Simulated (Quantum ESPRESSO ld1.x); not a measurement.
The numbers below are computed, except where a source is named.
At I, 85 electrons, occupied as [Hg] 6p5. Level of theory: Dirac Kohn-Sham, PBE, spin-unpolarised, spherical densities, point nucleus; open shells fill j = l - 1/2 first (ld1.x of Quantum ESPRESSO 7.5).

Unscreened Slater integrals over Kohn-Sham orbitals (cm^-1). Large and small components are both included.

F0(6p3/2,6p3/2): 71739
F2(6p3/2,6p3/2): 38120
F0(6p3/2,6p1/2): 76762
G2(6p3/2,6p1/2): 39235
F0(6p3/2,6s1/2): 82188
G1(6p3/2,6s1/2): 46277
F0(6p3/2,5d5/2): 90288
F2(6p3/2,5d5/2): 26013
G1(6p3/2,5d5/2): 8472.5
G3(6p3/2,5d5/2): 7491.6
F0(6p1/2,6p1/2): 83272
F0(6p1/2,6s1/2): 90664
G1(6p1/2,6s1/2): 59799
F0(6p1/2,5d5/2): 102700
G3(6p1/2,5d5/2): 12360
F0(6s1/2,6s1/2): 100850
F0(6s1/2,5d5/2): 119800
G2(6s1/2,5d5/2): 23809
F0(5d5/2,5d5/2): 173540
F2(5d5/2,5d5/2): 91261
F4(5d5/2,5d5/2): 61362

The calculation behind this took 2.1 s of wall time on one thread (processor not recorded).
